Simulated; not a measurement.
Program: an electronic-structure code.

Input:

```yaml
crystal:
  periodic: [false, false, false]
  atoms:
    - { symbol: Ga, position_ang: [-0.032161, 0.164572, 0.632417] }
    - { symbol: Cl, position_ang: [0.230411, -1.50409, 2.312731] }
    - { symbol: Cl, position_ang: [1.757014, 0.433728, -0.472891] }
    - { symbol: Cl, position_ang: [-1.951576, 0.065899, -0.262553] }
    - { symbol: F, position_ang: [-0.003688, 0.839892, 2.330296] }
magnetization:
  spin_polarized: true
  initial_magnetization: 1
basis:
  gaussian: { orbitals: def2-SVP }
hamiltonian:
  xc: pbe0
  dispersion: d4
neb:
  order_check: false
  images: 1
  f_tol: 0.03
  max_iterations: 8
  climbing: true
  final_atoms:
    - { symbol: Ga, position_ang: [-0.05197942, -0.01571165, -0.03707424] }
    - { symbol: Cl, position_ang: [0.06492918, 0.01962638, 2.0885229] }
    - { symbol: Cl, position_ang: [1.72853818, 0.14936673, -1.17249863] }
    - { symbol: Cl, position_ang: [-1.94594582, -0.21508228, -0.96434173] }
    - { symbol: F, position_ang: [0.20445788, 0.06180181, 4.6253917] }
  initial_path:
    images:
      - { positions_ang: [[-0.032161, 0.164572, 0.632417], [0.230411, -1.50409, 2.312731], [1.757014, 0.433728, -0.472891], [-1.951576, 0.065899, -0.262553], [-0.003688, 0.839892, 2.330296]] }
      - { positions_ang: [[-0.05635876, 0.05096225, 0.00318479], [0.09819335, -0.0887905, 2.48445117], [1.80138716, 0.30497283, -1.22216526], [-2.05313952, -0.07732698, -1.0036084], [0.20991777, -0.18981659, 4.2781377]] }
      - { positions_ang: [[-0.05197942, -0.01571165, -0.03707424], [0.06492918, 0.01962638, 2.0885229], [1.72853818, 0.14936673, -1.17249863], [-1.94594582, -0.21508228, -0.96434173], [0.20445788, 0.06180181, 4.6253917]] }
  n_images: 5
```

Launched with:

```bash
$ dft run input.yaml --threads 4 --pin off --max-ram 5120MiB --backend cpu --events-out ev --progress --plain --runs-dir out
```

Does this input run?

The input was rejected before any iteration.

```
Error: YAML parse error: error: line 34 column 3: unknown field `n_images`, expected one of images, spring, climbing, order_check, relax_end_points, f_tol, exx_force_gate, max_iterations, max_displacement, density_extrapolation, optimiser, initial_path, freeze_fraction, magnetization_jump, magnetization_bend, levels_near_fermi, parallel_images, constraints, final_atoms
  --> <input>:34:3
   |
32 |       - { positions_ang: [[-0.05635876, 0.05096225, 0.00318479], [0…
33 |       - { positions_ang: [[-0.05197942, -0.01571165, -0.03707424], …
34 |   n_images: 5
   |   ^ unknown field `n_images`, expected one of images, spring, climbing, order_check, relax_end_points, f_tol, exx_force_gate, max_iterations, max_displacement, density_extrapolation, optimiser, initial_path, freeze_fraction, magnetization_jump, magnetization_bend, levels_near_fermi, parallel_images, constraints, final_atoms
```

Time and hardware: the PBE0-D4/def2-SVP path search behind this (5 atoms in its input) lasted 0.02 s of wall time on 4 threads of Arm Neoverse V1. The host was shared, so the time is rough. The program was a development build.
